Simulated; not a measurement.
All-electron atom: the nobelium ion No2+ in [Rn] 5f14.

Calculated with a radial shooting solver on a logarithmic mesh with Libxc functionals: scalar-relativistic Kohn-Sham, PBEsol, spin-polarised, spherical densities, finite nucleus; Fermi nuclear charge, rms radius 5.9 fm (estimated from 0.836 A^(1/3) + 0.57 fm).

Energy parts (Ry):
| part | energy |
|---|---|
| total | -73065.1443 |
| kinetic | 90277.7714 |
| electron-nucleus | -188923.8985 |
| Hartree | 26706.9532 |
| exchange-correlation | -1125.9704 |

Orbitals (lengths in bohr, moments of r in powers of bohr):
| orbital | occ. | eigenvalue (Ry) | <r^4> | <r^2> |
|---|---|---|---|---|
| 1s | 2 | -11017.94 | 1.107e-07 | 0.0001928 |
| 2s | 2 | -2147.551 | 0.00001433 | 0.002839 |
| 2p | 6 | -1710.179 | 0.00001473 | 0.002707 |
| 3s | 2 | -560.0391 | 0.0005042 | 0.01825 |
| 3p | 6 | -441.3894 | 0.0006591 | 0.02052 |
| 3d | 10 | -354.4385 | 0.0005178 | 0.01727 |
| 4s | 2 | -151.4147 | 0.009692 | 0.08247 |
| 4p | 6 | -112.8311 | 0.01432 | 0.09945 |
| 4d | 10 | -79.70003 | 0.01752 | 0.1074 |
| 4f | 14 | -46.61702 | 0.01738 | 0.1006 |
| 5s | 2 | -35.79485 | 0.1543 | 0.3327 |
| 5p | 6 | -23.32973 | 0.2665 | 0.4331 |
| 5d | 10 | -11.87818 | 0.5105 | 0.5827 |
| 6s | 2 | -5.80457 | 3.834 | 1.627 |
| 6p | 6 | -3.00216 | 11.20 | 2.711 |
| 5f | 14 | -1.54116 | 4.145 | 1.355 |

The highest occupied level is 5f at -20.969 eV. The density falls to 0.001 e/bohr^3 at r = 3.42 bohr. Summed over all electrons, <r^2> = 51.18 bohr^2, which gives a Langevin (diamagnetic) susceptibility term of -40.5 x 10^-6 cm^3/mol. For comparison, the ionisation energy in NIST's Atomic Spectra Database is 25.8 eV (semi-empirical). In exact Kohn-Sham theory the highest level is minus the ionisation energy, but local and semilocal functionals leave it too shallow, through self-interaction and a potential that decays too fast; potentials with the right tail come closer. The electron density at the nucleus is 1.634e+07 e/bohr^3 (large components only).

Beside tabulated values, note that scalar-relativistic runs lack spin-orbit coupling.

Cost: the run behind this needed 0.49 s of wall time on one thread (processor not recorded).
